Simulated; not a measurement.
Input:

Input:
```yaml
crystal:
  periodic: [false, false, false]
  atoms:
    - {symbol: Mg, position_ang: [0.00000000, 0.00000000, 0.00000000]}
basis:
  gaussian:
    orbitals: def2-SVPD
magnetization: {spin_polarized: true, initial_magnetization: 2}
correlation: {method: ccsd_t, electrons: outside_noble_gas}
scf: {lower_state_search: full}
```

Predict the final energy.

-199.47383 Eh (CCSD(T)/def2-SVPD) for the 3s3p triplet that the input sets, an excited state of Mg; the ground state is the 3s² singlet. The basis has 21 functions.
